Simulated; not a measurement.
The thorium ion Th82+, configuration [He] 2s2 2p4. All-electron calculation, scalar-relativistic Kohn-Sham, LB94 model potential, spin-polarised, spherical densities, finite nucleus; open shells are filled with parallel spins first (spin-orbit coupling, left out, can overturn this in heavy ions); Fermi nuclear charge, rms radius 5.7848 fm. Program: a radial shooting solver on a logarithmic mesh with Libxc functionals.

Unscreened Slater integrals over Kohn-Sham orbitals (eV). They are taken over the spin-up orbitals. Empty in this configuration: 3s.

| integral | value |
|---|---|
| F0(2p,2p) | 465.13 |
| F2(2p,2p) | 219.18 |
| F0(2p,2s) | 440.19 |
| G1(2p,2s) | 254.93 |
| F0(2p,1s) | 636.02 |
| G1(2p,1s) | 122.00 |
| F0(2p,3s) | 230.23 |
| G1(2p,3s) | 25.194 |
| F0(2s,2s) | 425.33 |
| F0(2s,1s) | 608.10 |
| G0(2s,1s) | 65.936 |
| F0(2s,3s) | 227.14 |
| G0(2s,3s) | 20.534 |
| F0(1s,1s) | 1856.0 |
| F0(1s,3s) | 271.36 |
| G0(1s,3s) | 15.938 |
| F0(3s,3s) | 176.78 |

Derived for the open shells (J is the average intra-shell exchange parameter used in DFT+U). 2p: J = F2/5 = 43.84 eV.

The calculation behind this needed 0.09 s on one thread (processor not recorded).
